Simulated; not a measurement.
C7H14 can be A, `C=C(C)CC(C)C`, or B, `C=CCCCCC`.

Gas-phase electronic energies from the program, PBE0-D4/def2-TZVP geometries. CCSD(T)/CBS is the MP2 limit (def2-TZVPP, def2-QZVPP) plus CCSD(T) − MP2 in def2-TZVPP, frozen cores. DFT in def2-TZVPP. Each species was taken in one conformer, which may not be the lowest.

(1) Which is lower in electronic energy at CCSD(T)/CBS, and by how much? (Best estimate.)

(2) Give E(B) − E(A) in kJ/mol with PBE0-D4, B2PLYP, HF/def2-TZVPP, MP2/def2-TZVPP, CCSD(T)/def2-SVP, LDA (SPW92), BLYP-D4. (Estimate.)

Largest T1 diagnostic: 0.009.

Results:

(1) Computed: A, by 18.1 kJ/mol.

(2) The program gave: PBE0-D4 18.2, B2PLYP 15.5, HF/def2-TZVPP 7.3, MP2/def2-TZVPP 22.0, CCSD(T)/def2-SVP 18.1, LDA (SPW92) 23.4, BLYP-D4 18.9. None reverses the order clearly.

The D4 term adds +5.7 kJ/mol with B3LYP and +3.1 kJ/mol with PBE0; it sums over pairs of atoms, weighted by their polarisabilities, and B3LYP, whose exchange is more repulsive, gets the larger term. In def2-TZVPP, CCSD(T) changes the Hartree–Fock value by +10.9 kJ/mol (the triples alone add +2.2 kJ/mol) and MP2 changes it by +14.7 kJ/mol.

B3LYP here is the variant with VWN-RPA as its local correlation; programs differ in this.

Wall-clock times of runs on species here (21 atoms): BLYP-D4/def2-TZVPP single point (2 runs), 3.4 to 3.5 s each; PBE0-D4/def2-TZVP relaxation (2 runs), 24 to 35 s each. They ran on one NVIDIA H100 GPU, with 2 threads of AMD EPYC 7R13. The hosts and some GPUs were shared, so the times are rough. The program was a development build.
